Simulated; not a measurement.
The numbers below are computed, except where a source is named.
Task: Fl, 114 electrons, occupied as [Rn] 5f14 6d10 7s2 7p1 7d1 (a chosen configuration; the ground configuration is not known). Code: a radial shooting solver on a logarithmic mesh with Libxc functionals. Model: scalar-relativistic Kohn-Sham, LDA (Slater exchange, Perdew-Zunger correlation), spin-polarised, spherical densities, finite nucleus; open shells are filled with parallel spins first (spin-orbit coupling, left out, can overturn this in heavy ions); Fermi nuclear charge, rms radius 6.1 fm (estimated from 0.836 A^(1/3) + 0.57 fm). Some entries of the table are withheld. Estimate them.

orbital  occ.  eigenvalue (Ry)  <r> (bohr)  <r^2> (bohr^2)
1s up       1        -14823.59    0.009475       0.0001319
1s down     1        -14823.59    0.009475       0.0001319
2s up       1        -3045.448     0.03982        0.001913
2s down     1        -3045.448     0.03982        0.001913
2p up       3        -2258.663     0.04060        0.002035
2p down     3        -2258.662     0.04060        0.002035
3s up       1        -820.1438      0.1042         0.01251
3s down     1        -820.1435      0.1042         0.01251
3p up       3        -610.8331      0.1145         0.01527
3p down     3        -610.8327      0.1145         0.01527
3d up       5        -488.3412      0.1059         0.01310
3d down     5        -488.3409      0.1059         0.01310
4s up       1        -236.6257      0.2223         0.05582
4s down     1        -236.6253      0.2223         0.05582
4p up       3        -168.9549      0.2512         0.07167
4p down     3        -168.9544      0.2512         0.07167
4d up       5        -122.4244      0.2596         0.07739
4d down     5        -122.4239      0.2596         0.07739
4f up       7        -79.85192      0.2459         0.06958
4f down     7        -79.85151      0.2459         0.06958
5s up       1        -62.82552      0.4368          0.2134
5s down     1        -62.82479      0.4368          0.2134
5p up       3        -40.12355      0.5082          0.2898
5p down     3        -40.12279      0.5082          0.2898
5d up       5        -23.04689      0.5720          0.3703
5d down     5        -23.04596      0.5720          0.3703
6s up       1        -12.24456      0.8822          0.8663
6s down     1        -12.24267      0.8822          0.8663
5f up       7         -7.51742      0.6726          0.5242
5f down     7         -7.51617      0.6726          0.5241
6p up       3         -5.99266       1.105           1.365
6p down     3         -5.99042       1.104           1.364
6d up       5         -1.54759       1.541           2.728
6d down     5         -1.53828       1.534           2.699
7s up       1              (1)       2.143             (2)
7s down     1              (3)       2.128             (4)
7p up       1              (5)       3.282           12.31
7p down     0              (6)       3.256           12.14
7d up       1         -0.05819       8.524           84.54
7d down     0         -0.02678       10.71           135.2

Result: 
(1) 7s up eigenvalue (Ry): -1.42128
(2) 7s up <r^2> (bohr^2): 5.155
(3) 7s down eigenvalue (Ry): -1.39528
(4) 7s down <r^2> (bohr^2): 5.080
(5) 7p up eigenvalue (Ry): -0.46673
(6) 7p down eigenvalue (Ry): -0.41896

The calculation behind this took 0.28 s of wall time on one thread (processor not recorded).
